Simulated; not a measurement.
All-electron atom: Te I in [Kr] 4d10 5s2 5p4. Method: scalar-relativistic Kohn-Sham, PBE, spin-unpolarised, spherical densities, finite nucleus; Fermi nuclear charge, rms radius 4.7423 fm; computed with a radial shooting solver on a logarithmic mesh with Libxc functionals.

Unscreened Slater integrals over Kohn-Sham orbitals (eV).

F0(5p,5p): 9.2241
F2(5p,5p): 4.8492
F0(5p,5s): 10.247
G1(5p,5s): 6.5310
F0(5p,4d): 11.797
F2(5p,4d): 2.9546
G1(5p,4d): 0.91748
G3(5p,4d): 0.82686
F0(5p,4p): 11.966
F2(5p,4p): 2.4473
G0(5p,4p): 0.44415
G2(5p,4p): 0.56556
F0(5s,5s): 11.764
F0(5s,4d): 14.516
G2(5s,4d): 1.7760
F0(5s,4p): 14.817
G1(5s,4p): 0.95528
F0(4d,4d): 25.316
F2(4d,4d): 12.771
F4(4d,4d): 8.4490
F0(4d,4p): 27.290
F2(4d,4p): 13.812
G1(4d,4p): 17.561
G3(4d,4p): 10.855
F0(4p,4p): 29.794
F2(4p,4p): 15.642

Derived for the open shells (J is the average intra-shell exchange parameter used in DFT+U). 5p: J = F2/5 = 0.9698 eV.

Run time: the run behind this took 0.11 s (wall time) on one thread (processor not recorded).
